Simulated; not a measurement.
In(H2S)Me3 (C₃H₁₁InS) was relaxed with r2SCAN-D4 (def2-SVP) in these states: charge +1 doublet, neutral singlet. The geometries follow in no particular order.

In the def2 sets In takes a core potential; there is no spin–orbit coupling.

A:

```xyz
16

In   -0.156    0.203    0.370
S     0.785   -0.336   -2.360
H     1.851   -1.051   -1.938
H     0.026   -1.447   -2.492
C    -2.114    0.933   -0.265
H    -2.693    1.275    0.609
H    -2.700    0.145   -0.765
H    -2.013    1.789   -0.952
C     1.454    1.608    0.825
H     1.311    2.035    1.832
H     1.465    2.444    0.107
H     2.440    1.115    0.809
C     0.060   -1.895    0.965
H     1.104   -2.237    0.878
H    -0.580   -2.558    0.359
H    -0.240   -2.022    2.018
```

B:

```csv
atom,x (Å),y (Å),z (Å)
In1,0.162,-0.286,0.447
S2,1.330,1.939,-0.859
H3,1.558,2.752,0.200
H4,2.619,1.529,-0.932
C5,1.319,-1.828,-0.469
H6,0.814,-2.795,-0.330
H7,2.308,-1.863,0.013
H8,1.435,-1.623,-1.542
C9,-1.797,-0.344,-1.254
H10,-2.267,-1.249,-0.856
H11,-1.202,-0.431,-2.168
H12,-2.249,0.622,-1.011
C13,-0.877,0.763,1.989
H14,-1.342,1.670,1.578
H15,-0.159,1.037,2.777
H16,-1.652,0.110,2.416
```

Q: Judge from the bond lengths which geometry belongs to which state (an estimate).

A: A is the neutral singlet (In1–C9 2.185 Å, In1–S2 2.937 Å, In1–C13 2.191 Å); B is the charge +1 doublet (In1–C9 2.595 Å, In1–S2 2.832 Å, In1–C13 2.135 Å).

Run times: of two timed runs behind this (r2SCAN-D4/def2-SVP relaxation; inputs of 16 atoms), the shorter needed 29 s of wall time and the longer 2.2 min, on 2 threads of AMD EPYC 7R13. Launch command: `dft run in.yaml --threads 2 --pin off --events-out ev --progress --plain --max-ram 32768MiB --backend cpu`. The hosts were shared, so the times are rough. The program was a development build.
